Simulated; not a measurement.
All-electron atom: Ta2+ in [Kr] 4d10 4f14 5s2 5p5 5d3 6d1 (not the ground configuration).

Calculated with a radial shooting solver on a logarithmic mesh with Libxc functionals: scalar-relativistic Kohn-Sham, AM05, spin-unpolarised, spherical densities, point nucleus.

Energy parts (eV):
part                       energy
total                  -424305.55
kinetic                 466182.18
electron-nucleus      -1046474.40
Hartree                 164297.58
exchange-correlation     -8310.91

Orbitals (lengths in bohr, moments of r in powers of bohr; r(90%) holds 90 % of the orbital's charge):
orbital  occ.  eigenvalue (eV)  r(90%)   <1/r>
1s          2        -67344.55  0.0340   85.41
2s          2        -11592.88   0.122   19.95
2p          6        -10164.63   0.115   18.14
3s          2        -2674.730   0.300   7.383
3p          6        -2250.039   0.307   6.832
3d         10        -1754.229   0.288   6.462
4s          2        -564.9501   0.659   3.135
4p          6        -425.6218   0.710   2.851
4d         10        -247.3516   0.785   2.532
5s          2         -97.6646    1.57   1.223
5p          5         -63.4345    1.85   1.033
4f         14         -50.0493    1.06   2.010
5d          3         -24.7266    2.75  0.7092
6s          0         -22.2951    3.91  0.4716
6p          0         -15.4721    4.93  0.3730
6d          1          -8.5837    7.24  0.2487

The highest occupied level is 6d at -8.584 eV. The configuration is held as typed, so some empty levels lie below it. Summed over all electrons, <r^2> = 65.38 bohr^2, which gives a Langevin (diamagnetic) susceptibility term of -51.8 x 10^-6 cm^3/mol.

Timing: the calculation behind this needed 0.16 s of wall time on one thread (processor not recorded).
